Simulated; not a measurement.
Calculated with an electronic-structure code (gas phase, PBE0-D4/def2-TZVP geometries, no zero-point term in ΔE). CCSD(T)/CBS adds triple-zeta CCSD(T) − MP2 to the extrapolated MP2 energy (def2 sets, frozen cores). Functionals use def2-TZVPP. Scalar relativity is left out up to krypton. Each species was taken in one conformer, which may not be the lowest.

Consider the formal exchange of groups at a Zn–C bond: `B[CH](C)[ZnH]` + `CNCF` → `FC[NH][ZnH]` + `BC(C)C`.

(1) Is it downhill or uphill in electronic energy at CCSD(T)/CBS, and by how much? (Best estimate.)

(2) What do these levels give: r2SCAN-D4, PBE0-D4, PBE, MP2/def2-TZVPP, SCS-MP2/def2-TZVPP, HF/CBS(def2)? (An estimate is asked.)

Largest T1 diagnostic among the species: 0.015.

Answers

(1) The calculation gave: Downhill: ΔE = -17.5 kJ/mol.

(2) The program gave: r2SCAN-D4 -10.5, PBE0-D4 -7.8, PBE -4.2, MP2/def2-TZVPP -17.7, SCS-MP2/def2-TZVPP -20.8, HF/CBS(def2) -35.6 kJ/mol.

In def2-TZVPP, CCSD(T) changes the Hartree–Fock value by +18.7 kJ/mol (the triples alone add +4.6 kJ/mol) and MP2 changes it by +16.3 kJ/mol. From PBE to PBE0 (25 % exact exchange), in def2-TZVPP and without D4, ΔE moves by −4.0 kJ/mol.

Wall-clock times of runs on species here (8 to 13 atoms): PBE0-D4/def2-TZVPP single point (4 runs), 1.3 to 6 s each on 2 to 4 threads; CCSD(T)/def2-TZVPP single point (2 runs), 72 s to 6.8 min each on 2 threads. They ran on various AMD EPYC, Arm Neoverse and Intel Xeon processors (where recorded). Some hosts were shared, so the times are rough. The program was a development build.
